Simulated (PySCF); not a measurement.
C5H7F. Atoms are numbered in the order given.

```xyz
13

C     -1.9203    -0.2387     0.1719
C     -0.4601    -0.3788     0.5807
C      0.3977    -1.4840    -0.1475
C      1.2842    -0.3562    -0.6641
C      0.5382     0.5626    -0.0404
F      0.5921     1.8870     0.0436
H     -2.3544     0.6905     0.5743
H     -2.0192    -0.2106    -0.9255
H     -2.5189    -1.0826     0.5504
H     -0.3706    -0.4400     1.6799
H     -0.1648    -2.0364    -0.9184
H      0.8831    -2.2050     0.5309
H      2.1781    -0.3281    -1.2873
```

Geometry optimised at B3LYP-D3(BJ)/def2-SVP. The structure was generated by enumeration; whether it is a known compound was not checked.

Level of theory: CAM-B3LYP/def2-TZVP run with PySCF.

ESP charges are fitted to the potential on shells at 1.4 to 2.0 van der Waals radii. Atomic charges (e):

| atom | Löwdin | meta-Löwdin | IAO | Mulliken | ESP fit |
|---|---|---|---|---|---|
| C1 | -0.29 | -0.33 | -0.41 | -0.38 | -0.58 |
| C2 | -0.22 | -0.07 | -0.11 | -0.05 | 0.34 |
| C3 | -0.19 | -0.18 | -0.24 | -0.17 | -0.32 |
| C4 | -0.14 | -0.20 | -0.23 | -0.21 | -0.19 |
| C5 | -0.28 | 0.28 | 0.29 | 0.20 | 0.06 |
| F6 | 0.19 | -0.26 | -0.27 | -0.20 | -0.15 |
| H7 | 0.13 | 0.11 | 0.14 | 0.13 | 0.15 |
| H8 | 0.13 | 0.11 | 0.14 | 0.12 | 0.16 |
| H9 | 0.12 | 0.11 | 0.14 | 0.12 | 0.13 |
| H10 | 0.15 | 0.10 | 0.13 | 0.09 | 0.01 |
| H11 | 0.13 | 0.10 | 0.13 | 0.11 | 0.13 |
| H12 | 0.13 | 0.10 | 0.13 | 0.10 | 0.10 |
| H13 | 0.13 | 0.12 | 0.15 | 0.13 | 0.16 |

Computed Mayer and Wiberg (Löwdin basis) orders of the bonds:
```json
[
 {"bond": "C1–C2", "Mayer": "0.93", "Wiberg": "1.25"},
 {"bond": "C2–C3", "Mayer": "0.96", "Wiberg": "1.06"},
 {"bond": "C3–C4", "Mayer": "0.97", "Wiberg": "1.17"},
 {"bond": "C2–C5", "Mayer": "1.04", "Wiberg": "1.11"},
 {"bond": "C4–C5", "Mayer": "1.79", "Wiberg": "1.92"},
 {"bond": "C5–F6", "Mayer": "1.09", "Wiberg": "1.78"},
 {"bond": "C1–H7", "Mayer": "0.98", "Wiberg": "0.90"},
 {"bond": "C1–H8", "Mayer": "0.97", "Wiberg": "0.90"},
 {"bond": "C1–H9", "Mayer": "0.98", "Wiberg": "0.90"},
 {"bond": "C2–H10", "Mayer": "0.94", "Wiberg": "0.81"},
 {"bond": "C3–H11", "Mayer": "0.96", "Wiberg": "0.87"},
 {"bond": "C3–H12", "Mayer": "0.95", "Wiberg": "0.87"},
 {"bond": "C4–H13", "Mayer": "0.96", "Wiberg": "0.88"}
]
```
